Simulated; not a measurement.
A set of 12 reactions (group exchange), with CCSD(T)/CBS values in kJ/mol:

```csv
reaction,ΔE
`C[SiH2]C(=S)S` + `[AlH2][SiH2]Cl` → `C[SiH2][SiH]([AlH2])Cl` + `S=CS`,3.4
`[F][Sn]([F])([Cl])[Cl]` + CH₄ → `[CH3][Sn]([F])([F])[Cl]` + HCl,66.7
`C#C[CH](F)[SnH3]` + `CO[SiH2]N` → `N[SiH2][O][SnH3]` + `C#CC(C)F`,-141.4
`NC(S)O[SiH3]` + CH₃SH → `NC(S)CS` + `O[SiH3]`,-25.9
`N#C[O][InH][F]` + `[AlH3]` → `N#[C][AlH2]` + `[OH][InH][F]`,-132.9
`B[O][AlH][BH2]` + CH₃SH → `B[O][AlH][CH2]S` + BH₃,-26.7
`[SiH3]C=S` + `CN(C)CO` → `O[SiH2]C=S` + `CN(C)C`,-164.5
`FC1([SeH])C[SiH2]1` + `N=C(O)[SiH3]` → `N=C(O)[SiH2][SeH]` + `FC1C[SiH2]1`,-77.8
`[AlH2][SiH2][SiH2]Cl` + `NC/N=C/S` → `NC[SiH2][SiH2]Cl` + `[AlH2]/[N]=C\S`,-78.6
`B[SiH](F)F` + `CC(Cl)Cl` → `B[SiH](F)Cl` + `CC(F)Cl`,46.3
`ClB1C=C1` + CH₄ → `CB1C=C1` + HCl,72.1
`C=C[SiH2][SnH3]` + `BN` → `C=C[SiH2]BN` + `[SnH4]`,51.6
```

Gas-phase electronic energies from the program, PBE0-D4/def2-TZVP geometries. CCSD(T)/CBS adds triple-zeta CCSD(T) − MP2 to the extrapolated MP2 energy (def2 sets, frozen cores). This one scheme is used for every species. Double bonds are as drawn, so ΔE can hold a change between cis and trans. Functionals use def2-TZVPP. B3LYP here is the variant with VWN-RPA as its local correlation; programs differ in this. Elements past krypton have def2 core potentials. For In, Se, Sn outer-core shells are correlated without core-valence functions, which leaves a few kJ/mol of doubt a bond. Scalar relativity is left out up to krypton. One conformer a species, not always the lowest. Close contacts that the SMILES don't draw, and that count in the energies: Cl···Al 2.53 Å in `[AlH2][SiH2][SiH2]Cl`.

**Question.** Give the mean, mean absolute and largest difference (level minus CCSD(T)/CBS, kJ/mol) for: PBE-D4, r2SCAN-D4, B3LYP-D4, B2PLYP, PBE, r2SCAN, PBE0, MP2/def2-TZVPP, SCS-MP2/def2-TZVPP, CCSD(T)/def2-TZVPP, HF/def2-QZVPP, MP2/def2-QZVPP, HF/CBS(def2), CCSD/CBS(def2). (An estimate is asked.)

**Answer.** Computed: 
```csv
level,mean,mean absolute,largest
PBE-D4,5.3,11.5,30.1
r2SCAN-D4,2.4,7.2,23.7
B3LYP-D4,2.9,7.1,22.2
B2PLYP,1.4,5.0,11.6
PBE,5.3,12.0,28.5
r2SCAN,2.5,7.4,23.2
PBE0,3.8,10.4,26.3
MP2/def2-TZVPP,-0.6,3.5,-8.0
SCS-MP2/def2-TZVPP,0.3,3.1,-9.2
CCSD(T)/def2-TZVPP,1.0,3.5,-7.3
HF/def2-QZVPP,1.2,10.5,-25.9
MP2/def2-QZVPP,-1.2,5.0,-8.8
HF/CBS(def2),1.2,10.5,-26.1
CCSD/CBS(def2),-0.7,1.3,-4.8
```

The largest T1 diagnostic in the set is 0.018, for `S=CS` (customary mark 0.02).

CCSD(T)/CBS is a level of theory with its own doubt, and the functionals carry their triple-zeta basis error, so these figures describe this set and don't rank the functionals.

Wall-clock times of runs on species here (2 to 14 atoms): PBE-D4/def2-TZVPP single point (45 runs), 0.25 to 6.5 s each on 2 to 4 threads; B3LYP-D4/def2-TZVPP single point (45 runs), 0.25 to 15 s each on 2 to 4 threads; r2SCAN-D4/def2-TZVPP single point (45 runs), 0.6 to 13 s each on 2 to 4 threads; MP2/def2-QZVPP single point (35 runs), 2.4 to 61 s each on 2 to 4 threads, plus one NVIDIA H100 GPU for one of the runs; PBE0-D4/def2-TZVP relaxation (45 runs), 0.65 s to 2.6 min each on 2 to 4 threads, plus one NVIDIA H100 GPU for 2 of the runs; PBE0-D4/def2-TZVP vibrational analysis (33 runs), 1.5 s to 3.7 min each on 2 to 4 threads. They ran on various AMD EPYC, Arm Neoverse and Intel Xeon processors (where recorded). Some hosts and some GPUs were shared, and the program was a development build.
